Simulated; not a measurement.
A set of 12 reactions (isomerisation), with CCSD(T)/CBS values in kJ/mol:

```json
{"reaction": "`C=C(N)CO` → `C=C(N)OC`", "ΔE": "16.1"}
{"reaction": "`BC[SiH2]SC` → `BCS[SiH2]C`", "ΔE": "17.9"}
{"reaction": "`C[SiH2]C(N)O` → `CN(C)[SiH2]O`", "ΔE": "-167.0"}
{"reaction": "`CC(Br)CCBr` → `BrCCCCBr`", "ΔE": "12.0"}
{"reaction": "`C=C[SiH2]BC` → `C=C([SiH3])BC`", "ΔE": "-48.2"}
{"reaction": "`FCC(F)(F)OC(F)C(F)F` → `FCC(F)(F)COC(F)(F)F`", "ΔE": "-42.5"}
{"reaction": "`C#CC[SiH2][GaH2]` → `[SiH3]C1=[CH][GaH][CH2]1`", "ΔE": "-36.0"}
{"reaction": "`[AlH2][NH][SiH2]CCl` → `[NH2][AlH][CH]([SiH3])Cl`", "ΔE": "61.1"}
{"reaction": "`C=C(N)CO` → `C=C(O)NC`", "ΔE": "-1.8"}
{"reaction": "`CC(C)=CO` → `CCCC=O`", "ΔE": "-26.0"}
{"reaction": "`C=C(N)CO` → `COCC=N`", "ΔE": "56.2"}
{"reaction": "`O[SiH]([SiH3])[SiH2]S` → `O[SiH2]S[SiH2][SiH3]`", "ΔE": "-80.0"}
```

Isolated molecules relaxed with PBE0-D4/def2-TZVP; ΔE leaves out vibrations. CBS: MP2 limit from def2 TZ/QZ plus the TZ coupled-cluster correction, frozen cores. DFT in def2-TZVPP. For Br, Ga outer-core shells are correlated without core-valence functions, which leaves a few kJ/mol of doubt a bond. Scalar relativity is left out up to krypton. Each species was taken in one conformer, which may not be the lowest. Close contacts that the SMILES don't draw, and that count in the energies: S···B 2.10 Å in `BC[SiH2]SC`; Cl···Al 2.61 Å in `[AlH2][NH][SiH2]CCl`.

**Question.** Give the mean, mean absolute and largest difference (level minus CCSD(T)/CBS, kJ/mol) for: r2SCAN-D4, ωB97X-V, ωB97M-V, B2PLYP, PBE, r2SCAN, PBE0, MP2/def2-TZVPP, SCS-MP2/def2-TZVPP, CCSD/def2-TZVPP, MP2/def2-QZVPP, SCS-MP2/def2-QZVPP, HF/CBS(def2), CCSD/CBS(def2). (An estimate is asked.)

**Answer.** The calculation gave: 
```
             level   mean  mean absolute  largest
         r2SCAN-D4    1.5            4.6      8.7
           ωB97X-V   -1.5            3.8     -8.9
           ωB97M-V   -0.4            3.0      6.0
            B2PLYP   -2.4            3.5     -8.7
               PBE    4.1            8.2     22.4
            r2SCAN    1.3            4.6      8.3
              PBE0    2.1            5.4     14.1
    MP2/def2-TZVPP   -1.8            4.3     -8.6
SCS-MP2/def2-TZVPP   -3.8            4.0     -9.9
   CCSD/def2-TZVPP   -2.4            3.0     -8.5
    MP2/def2-QZVPP   -1.2            4.5     -9.5
SCS-MP2/def2-QZVPP   -3.2            3.5    -10.6
      HF/CBS(def2)  -11.5           12.5    -56.4
    CCSD/CBS(def2)   -1.3            1.5     -8.8
```

The largest T1 diagnostic in the set is 0.013, for `C#CC[SiH2][GaH2]` (customary mark 0.02).

CCSD(T)/CBS is a level of theory with its own doubt, and the functionals carry their triple-zeta basis error, so these figures describe this set and don't rank the functionals.

Wall-clock times of runs on species here (12 to 15 atoms): PBE0-D4/def2-TZVPP single point (22 runs), 1.2 to 8 s each on 2 to 4 threads, plus one NVIDIA H100 GPU for 4 of the runs; B97M-V/def2-TZVPP single point (17 runs), 3 to 14 s each on 2 to 4 threads, plus one NVIDIA H100 GPU for 4 of the runs; MP2/def2-QZVPP single point (22 runs), 4.9 to 57 s each on 2 to 4 threads, plus one NVIDIA H100 GPU for 4 of the runs; CCSD(T)/def2-TZVPP single point (22 runs), 13 s to 16 min each on 2 to 4 threads, plus one NVIDIA H100 GPU for 4 of the runs. They ran on various AMD EPYC, Arm Neoverse and Intel Xeon processors. The hosts and some GPUs were shared with other jobs. The program was a development build.
